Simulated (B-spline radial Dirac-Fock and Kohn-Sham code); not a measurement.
# X-ray form factors of uranium in several charge states

Model: configuration-average Dirac-Fock orbitals. Program: a B-spline atomic structure program.

Configurations: U⁸⁸⁺ [He] 2s2; U⁸⁹⁺ [He] 2s1; U⁹¹⁺ 1s1. The first column is f₀ of U⁸⁸⁺, the others are differences from it.

```csv
s (Å⁻¹),U⁸⁸⁺,Δ U⁸⁹⁺,Δ U⁹¹⁺
0,4.000,-1.000,-3.000
0.05,4.000,-1.000,-3.000
0.1,3.999,-1.000,-2.999
0.15,3.999,-0.999,-2.999
0.2,3.998,-0.999,-2.998
0.25,3.996,-0.998,-2.997
0.3,3.995,-0.998,-2.995
0.35,3.993,-0.997,-2.993
0.4,3.991,-0.996,-2.991
0.45,3.989,-0.995,-2.989
0.5,3.986,-0.993,-2.986
0.6,3.980,-0.990,-2.980
0.7,3.972,-0.987,-2.973
0.8,3.964,-0.983,-2.965
0.9,3.955,-0.979,-2.956
1,3.944,-0.974,-2.946
1.1,3.933,-0.968,-2.935
1.2,3.920,-0.962,-2.923
1.4,3.892,-0.949,-2.896
1.6,3.860,-0.934,-2.865
```

Values without a named source are computed, but for edge energies of neutral atoms, which are taken from tables.
